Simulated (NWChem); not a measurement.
```json
[
 {"": "A", "SMILES": "[F][Ge][I]", "formula": "GeIF, singlet", "geometry optimised at": "PBE0/def2-SVP"},
 {"": "B", "SMILES": "[Cl][Ga]([OH])[OH]", "formula": "GaH2O2Cl", "geometry optimised at": "PBE-D3(BJ)/def2-SVP"},
 {"": "C", "SMILES": "[Hg]", "formula": "Hg", "geometry optimised at": "none"},
 {"": "D", "SMILES": "[I][Ge][I]", "formula": "GeI2, singlet", "geometry optimised at": "PBE0/def2-SVP"}
]
```

### Question
Rank by static isotropic polarisability, lowest first, as NWChem gives it at PBE0/def2-SVPD; def2 core potentials past Kr. Flexible species stand in one conformer each, which need not be the lowest.

### Answer
C (34.4 bohr³), B (48.7 bohr³), A (70.0 bohr³), D (111.4 bohr³)
